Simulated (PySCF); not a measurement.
Parent: `[O:1]=[C:2]([OH:3])[GeH3:4]` with O1–C2–O3–H 0°, CH4GeO2.

Computed with PBE0-D3(BJ)/def2-SVP geometry optimisation, gas phase in PySCF. One conformer each, not checked by frequencies here.

| coordinate of the parent | value |
| --- | --- |
| O1=C2 | 1.200 Å |
| C2–O3 | 1.340 Å |
| C2–Ge4 | 1.993 Å |
| O1–C2–O3 | 123.0° |
| O1–C2–Ge4 | 124.6° |
| O3–C2–Ge4 | 112.3° |

Question: How does the shared frame change in `[CH3:1][CH:2]([CH3:3])[O:4][GeH2:5][C:6](=[O:7])[OH:8]` with C1–C2–O4–Ge5 -128°, C2–O4–Ge5–C6 66°, O4–Ge5–C6–O7 177°, Ge5–C6–O8–H 180°, C4H10GeO3? Atoms pair as O1 = O7, C2 = C6, O3 = O8, Ge4 = Ge5 (parent first).

Answer: 
```csv
parent,relative,value in the relative,change
O1=C2,O7=C6,1.202 Å,+0.002
C2–O3,C6–O8,1.338 Å,-0.002
C2–Ge4,C6–Ge5,1.995 Å,+0.002
O1–C2–O3,O7–C6–O8,123.2°,+0.2
O1–C2–Ge4,O7–C6–Ge5,122.1°,-2.5
O3–C2–Ge4,O8–C6–Ge5,114.7°,+2.4
```

No shared bond changes by more than 0.004 Å. Bonds of the relative outside the shared frame: C1–C2 1.516, C2–C3 1.518, C2–O4 1.421, O4–Ge5 1.772 Å.

Cost: of two timed runs behind this (PBE0-D3(BJ)/def2-SVP geometry optimisation; inputs of 8 to 18 atoms), the shorter took 19 s of wall time and the longer 8.6 min, on one thread of Arm Neoverse V2 (where recorded). Some hosts were shared with other jobs.
